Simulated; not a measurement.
A van 't Hoff estimate for C4H10 + SiH3I ⇌ C3H7I + SiH3(CH3)

Species: C4H10 (isobutane) `CC(C)C`, singlet; SiH3I `[SiH3]I`, singlet; C3H7I (2-iodopropane) `CC(C)I`, singlet; SiH3(CH3) (methylsilane), singlet. The partners trade CH3 for I: C–CH3 and Si–I bonds give way to C–I and Si–CH3.

The electronic reaction energy at CCSD(T)/def2-TZVPP is +75.6 kJ/mol. Shapes: PBE0-D4/def2-TZVP. Programs: an electronic-structure code. Enthalpy and entropy come from rigid-rotor, harmonic-oscillator sums on unscaled PBE0-D4/def2-TZVP wavenumbers, ideal gases at 1 bar. Symmetry numbers: C4H10 3, SiH3I 3, C3H7I 1, SiH3(CH3) 3. R = 8.3145 J/(mol K).

| T (K) | ΔH (kJ/mol) | ΔS (J/(mol K)) |
| --- | --- | --- |
| 600 | +72.4 | +17.1 |
| 800 | +73.2 | +18.2 |
| 1000 | ? | ? |

Question: Work out ln K at 600 and 800 K, and from these estimate it at 1000 K.

Answer: 
1. 600 K: ΔG = +72.4 − 600 × (+17.1)/1000 = +62.1 kJ/mol; ln K = −ΔG/RT = -12.45.
2. 800 K: ΔG = +73.2 − 800 × (+18.2)/1000 = +58.6 kJ/mol; ln K = −ΔG/RT = -8.81.
3. Slope against 1000/T: (-8.81 − (-12.45))/(1.2500 − 1.6667) = -8.74, that is −ΔH/R with ΔH near +73 kJ/mol.
4. 1000 K: ln K = -12.45 + (-8.74) × (1.0000 − 1.6667) = -6.62.

The full sums give ΔH = +73.7 kJ/mol, ΔS = +18.8 J/(mol K), ΔG = +54.9 kJ/mol and ln K = -6.60 at 1000 K, so the line is off by -0.02 in ln K; without rounding the miss is -0.02, from the change of ΔH with temperature. The reactants are favoured over this whole range. An error of 10 kJ/mol in the energy moves ln K by 1.2 at 1000 K. Soft modes are treated as harmonic, which can err either way at these temperatures; the lowest are those of C4H10 (214 cm⁻¹), C3H7I (250 cm⁻¹), SiH3(CH3) (198 cm⁻¹). For atoms past krypton def2 sets carry core potentials with scalar relativity. Outer-core shells of I are correlated, in sets that cover them unevenly.

Wall-clock times with 5 to 14 atoms in the input: CCSD(T)/def2-TZVPP single point (4 runs), 3.9 s to 2.6 min each; PBE0-D4/def2-TZVP vibrational analysis (4 runs), 18 s to 2 min each. They ran on 2 to 4 threads of Arm Neoverse V2 or Intel Xeon 6975P-C (where recorded). Launch command of the longest: `dft run in.yaml --threads 4 --pin off --events-out ev --progress --plain --max-ram 10444MiB`. Each time covers all that its run computed. Some hosts were shared, so the times are rough. The program was a development build.
